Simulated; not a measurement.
`[ZnH][C]1=C[SiH2]1` + NH₃ → `[NH2][ZnH]` + `C1=C[SiH2]1`  (ligand exchange at a Zn–C bond)

Calculated with an electronic-structure code (gas phase, PBE0-D4/def2-TZVP geometries, no zero-point term in ΔE). CCSD(T)/CBS adds triple-zeta CCSD(T) − MP2 to the extrapolated MP2 energy (def2 sets, frozen cores). This one scheme is used for every species. Functionals use def2-TZVPP. B3LYP here is the variant with VWN-RPA as its local correlation; programs differ in this. Scalar relativity is left out up to krypton.

| level | ΔE (kJ/mol) |
| --- | --- |
| r2SCAN-D4 | -0.6 |
| PBE0-D4 | 2.8 |
| B2PLYP | -2.5 |
| B3LYP | -4.2 |
| HF/def2-TZVPP | -5.4 |
| SCS-MP2/def2-TZVPP | -0.1 |
| HF/def2-QZVPP | -7.3 |
| MP2/def2-QZVPP | 0.2 |

Problem. What does CCSD(T)/CBS give? (Best estimate.)

Solution. The calculation gave: -1.3 kJ/mol. The listed levels differ from it by 0.7, 4.1, -1.2, -2.9, -4.1, 1.2, -6.0, 1.5 kJ/mol.

Largest T1 diagnostic among the species: 0.016.

In def2-TZVPP, CCSD(T) changes the Hartree–Fock value by +7.4 kJ/mol (the triples alone add +2.6 kJ/mol) and MP2 changes it by +8.2 kJ/mol. The D4 term adds +3.9 kJ/mol with B3LYP and +2.2 kJ/mol with PBE0; it sums over pairs of atoms, weighted by their polarisabilities, and B3LYP, whose exchange is more repulsive, gets the larger term.

CCSD(T)/CBS has its own doubt, a few kJ/mol, so smaller differences from it don't rank the levels.

Wall times of runs on species here (4 to 8 atoms): PBE0-D4/def2-TZVPP single point (4 runs), 0.46 to 5.5 s each on 2 to 4 threads; PBE0-D4/def2-TZVP vibrational analysis (3 runs), 7.5 to 27 s each on 2 threads. They ran on various AMD EPYC, Arm Neoverse and Intel Xeon processors (where recorded). Some hosts were shared, and the program was a development build.
